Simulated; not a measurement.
The numbers below are computed, except where a source is named.
Species: Cn. Configuration: [Rn] 5f13.5 6d9 7s2 7p1.5 (fractional occupations, a model configuration). Code: a radial shooting solver on a logarithmic mesh with Libxc functionals. Model: Dirac Kohn-Sham, PBE, spin-unpolarised, spherical densities, finite nucleus; open shells are shared between the two j in proportion to 2j + 1; Fermi nuclear charge, rms radius 6.07 fm (estimated from 0.836 A^(1/3) + 0.57 fm).

Radial electron density D(r) = 4 pi r^2 rho(r):

| r (bohr) | D(r) (e/bohr) |
|---|---|
| 0.000869 | 64.42 |
| 0.00102 | 75.52 |
| 0.001206 | 88.55 |
| 0.001416 | 102.2 |
| 0.001675 | 117.6 |
| 0.001981 | 133.9 |
| 0.002325 | 149.6 |
| 0.00275 | 165.6 |
| 0.003253 | 180.1 |
| 0.003817 | 191.7 |
| 0.004516 | 200.2 |
| 0.005342 | 204.1 |
| 0.006268 | 203.0 |
| 0.007415 | 197.1 |
| 0.008702 | 188.3 |
| 0.01029 | 178.3 |
| 0.01218 | 171.1 |
| 0.01429 | 170.3 |
| 0.0169 | 177.9 |
| 0.02 | 193.4 |
| 0.02347 | 210.9 |
| 0.02776 | 224.5 |
| 0.03284 | 225.9 |
| 0.03853 | 214.6 |
| 0.04558 | 197.2 |
| 0.05349 | 188.3 |
| 0.06328 | 196.9 |
| 0.07485 | 218.2 |
| 0.08784 | 231.0 |
| 0.1039 | 218.5 |
| 0.1229 | 185.5 |
| 0.1442 | 162.0 |
| 0.1706 | 165.0 |
| 0.2002 | 179.3 |
| 0.2369 | 172.2 |
| 0.2802 | 133.6 |
| 0.3288 | 93.51 |
| 0.389 | 74.57 |
| 0.4601 | 74.60 |
| 0.54 | 72.50 |
| 0.6388 | 60.00 |
| 0.7556 | 44.01 |
| 0.8867 | 32.10 |
| 1.049 | 23.67 |
| 1.231 | 17.79 |
| 1.456 | 12.80 |
| 1.723 | 8.827 |
| 2.021 | 5.892 |
| 2.391 | 3.604 |
| 2.829 | 2.040 |
| 3.319 | 1.118 |
| 3.927 | 0.5801 |
| 4.645 | 0.3052 |
| 5.451 | 0.1667 |
| 6.448 | 0.08438 |
| 7.567 | 0.03974 |
| 8.951 | 0.01523 |
| 10.59 | 0.004642 |
| 12.43 | 0.001156 |
| 14.7 | 0.0001966 |

D(r) has 5 maxima, at r = 0.00556, 0.0308, 0.0893, 0.212, 0.483 bohr, and minima at 0.0134, 0.0539, 0.154, 0.415 bohr, inside which lie 2.25, 10.52, 30.33, 63.64 electrons.

Time and hardware: the run behind this took 0.19 s of wall time on one thread (processor not recorded).
